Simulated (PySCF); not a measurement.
A mixed set of molecules. Computed with TDDFT PBE0/def2-SVPD, vertical, gas phase, core orbitals frozen in the response (PySCF). Geometries: PBE0-D3(BJ)/def2-SVP; one conformer of each isolated species. Triplets are in the Tamm–Dancoff approximation. Relativistic effects are left out although some hold elements past zinc.

Question: Rank by computed HOMO–LUMO gap, lowest first.
A. `O=Cn1cccc1`
B. `C#C/C=C\NC=O`
C. `O(CBF)C`
D. `CCPC1CC1`
E. `CCC[C@H](C)CC`
F. `C1C[CH2][GeH2][CH2]1`
G. `[N+](#CC)[BH2-]Cl`

Answer: B (5.32 eV), A (5.54 eV), G (5.93 eV), C (6.99 eV), D (7.13 eV), F (8.30 eV), E (9.39 eV).

```tsv
SMILES	gap (eV)	HOMO (eV)	T1 (eV)	S1 (eV)	LUMO (eV)	f (S1)	S1 mainly
C#C/C=C\NC=O	5.32	-6.72	–	4.88	-1.40	0.518	H→L (95%)
O=Cn1cccc1	5.54	-6.88	3.41	4.59	-1.34	0.014	H→L (98%)
CC#[N+][BH2-]Cl	5.93	-7.03	4.59	4.73	-1.10	0.000	H→L (99%)
COCBF	6.99	-7.73	5.54	5.75	-0.74	0.006	H→L (100%)
CCPC1CC1	7.13	-6.56	5.08	6.05	0.56	0.046	H→L (91%)
C1C[CH2][GeH2][CH2]1	8.30	-7.81	6.82	7.14	0.49	0.002	H→L (98%)
CCC[C@H](C)CC	9.39	-8.59	8.17	8.30	0.79	0.002	H→L (96%)
```

H and L stand for HOMO and LUMO; a dash means that no computed state gives the value.

Run times: 7 timed runs behind this (TDDFT PBE0/def2-SVPD; inputs of 10 to 23 atoms) needed 22 s to 9.5 min of wall time each (median 68 s), on one thread of Arm Neoverse V2 or Intel Xeon Platinum 8488C (where recorded). Some hosts were shared with other jobs, which can slow a run.
